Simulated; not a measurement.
Starting geometry of a relaxation: [TiF3]+ (intended: SMILES [F][Ti+]([F])[F]), all coordinates scaled by 1.25.

```xyz
4

Ti    -0.1490     0.2132     0.5196
F     -1.5676    -1.1652    -0.1883
F      0.0156     1.7320    -0.9224
F      1.7010    -0.7800     0.5910
```
Charge +1, spin multiplicity 1.

The numbers are results of B3LYP (VWN5)/def2-TZVP, restricted as run, not measurements.

After 6 energy evaluations the energy has fallen by 120.1 kcal/mol and the intended bonds are there. The end point (C3v): minimum.

Final geometry:
```xyz
4

Ti    -0.0908     0.1299     0.3166
F     -1.3220    -0.9581    -0.1182
F      0.0019     1.4642    -0.7319
F      1.4109    -0.6359     0.5333
```

Bonds are judged by distance (1.2 times the sum of covalent radii, 1.32 for bridging hydrogen, 1.5 where pieces are held stiffly; atoms across a flat four-ring of two O, N, S or halogen bridges, and doubly bridged s-block atoms, are not joined).
